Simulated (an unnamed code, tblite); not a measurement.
Removing and adding an electron: CoCl tetraazaporphyrin (C₁₆H₈ClCoN₈). The state is a singlet with charge 0. Geometry: PBE-D4/def2-SVP. The unnamed code, gas phase; energy differences of separate SCF runs; the oxidised species was run as a doublet alone; the reduced species was run as a doublet alone.

```tsv
atom	x (Å)	y (Å)	z (Å)
C1	1.930	-2.458	-2.783
C2	2.934	-1.566	-2.539
C3	2.411	-0.592	-1.594
N4	3.143	0.410	-1.129
C5	2.644	1.283	-0.267
C6	3.425	2.390	0.262
C7	2.614	3.067	1.128
C8	1.333	2.376	1.131
N9	0.318	2.769	1.885
C10	-0.838	2.121	1.872
C11	-1.970	2.530	2.689
C12	-2.975	1.638	2.444
C13	-2.462	0.681	1.476
N14	-3.185	-0.337	1.033
C15	-2.693	-1.196	0.152
C16	-3.462	-2.324	-0.348
C17	-2.651	-3.002	-1.213
C18	-1.382	-2.290	-1.244
N19	-0.358	-2.698	-1.978
C20	0.788	-2.033	-1.988
N21	1.092	-0.877	-1.289
N22	-1.435	-1.176	-0.425
N23	-1.166	1.008	1.118
N24	1.362	1.305	0.255
H25	1.911	-3.339	-3.433
H26	3.954	-1.525	-2.939
H27	4.463	2.583	-0.029
H28	2.814	3.959	1.731
H29	-1.946	3.402	3.352
H30	-3.990	1.590	2.853
H31	-4.495	-2.527	-0.044
H32	-2.845	-3.905	-1.802
Co33	0.006	-0.010	0.013
Cl34	0.712	-1.256	1.651
```

The xTB rows come from tblite. B3LYP takes the VWN-RPA correlation. Single mean-field runs in def2-TZVP are fitted with def2-universal-jkfit. HOMO above LUMO, or a gap near zero within one spin, warns that the state may not be the lowest or that an electron is smeared out.

| level | −HOMO (eV) | vertical IE (eV) | −LUMO (eV) | vertical EA (eV) | HOMO–LUMO gap (eV) | IE − EA (eV) | remarks |
| --- | --- | --- | --- | --- | --- | --- | --- |
| GFN1-xTB | 11.31 | 13.21 | 10.24 | 8.19 | 1.08 | 5.02 | – |
| GFN2-xTB | 10.32 | 12.39 | 9.46 | 7.50 | 0.86 | 4.89 | – |
| LDA (SPW92)/def2-TZVP | 5.83 | – | 4.95 | 2.89 | 0.88 | – | restricted SCF unstable in HF (singlet), spin-contaminated (⟨S²⟩ 0.86) (-1 doublet) |
| PBE-D4/def2-TZVP | 5.65 | 7.64 | 4.63 | 2.70 | 1.02 | 4.94 | gap within one spin near zero (+1 doublet), restricted SCF unstable in HF (singlet), spin-contaminated (⟨S²⟩ 0.84) (-1 doublet) |
| r2SCAN-D4/def2-TZVP | 5.90 | 7.58 | 4.48 | 2.72 | 1.42 | 4.86 | restricted SCF unstable in HF (singlet), spin-contaminated (⟨S²⟩ 0.83) (-1 doublet), spin-contaminated (⟨S²⟩ 1.05) (+1 doublet) |
| r2SCANh-D4/def2-TZVP | 6.09 | – | 4.01 | 2.77 | 2.08 | – | restricted SCF unstable in HF (singlet) |
| B3LYP-D4/def2-TZVP | 6.18 | 7.58 | 3.66 | 2.76 | 2.53 | 4.83 | restricted SCF unstable in HF (singlet) |
| PBE0-D4/def2-TZVP | 6.31 | – | 3.43 | 2.82 | 2.88 | – | restricted SCF unstable in HF (singlet) |

Run but left out: LDA (SPW92)/def2-TZVP (charge +1 doublet: an occupied level 0.03 eV above an empty one); r2SCANh-D4/def2-TZVP, PBE0-D4/def2-TZVP (charge +1 doublet: ⟨S²⟩ 1.06 to 1.20, where a pure state has 0.75).   Raw xTB energy differences between charge states are shifted by several eV; the methods need an empirical correction for them. Sets without diffuse functions give affinities that are too small.

Cost: timed runs behind this (inputs of 34 atoms), on AMD EPYC 7R13. Among them: PBE-D4/def2-TZVP single point in the unnamed code (3 runs), 11 to 24 s each on one NVIDIA H100 GPU, with 2 threads; PBE0-D4/def2-TZVP single point in the unnamed code (2 runs), 10 to 21 s each on one NVIDIA H100 GPU, with 2 threads; r2SCAN-D4/def2-TZVP single point in the unnamed code (3 runs), 12 to 53 s each on one NVIDIA H100 GPU, with 2 threads; B3LYP-D4/def2-TZVP single point in the unnamed code (3 runs), 8.5 to 58 s each on one NVIDIA H100 GPU, with 2 threads; r2SCANh-D4/def2-TZVP single point in the unnamed code (2 runs), 14 to 39 s each on one NVIDIA H100 GPU, with 2 threads. Each time covers all that its run computed. The hosts and some GPUs were shared, and the unnamed code was a development build.
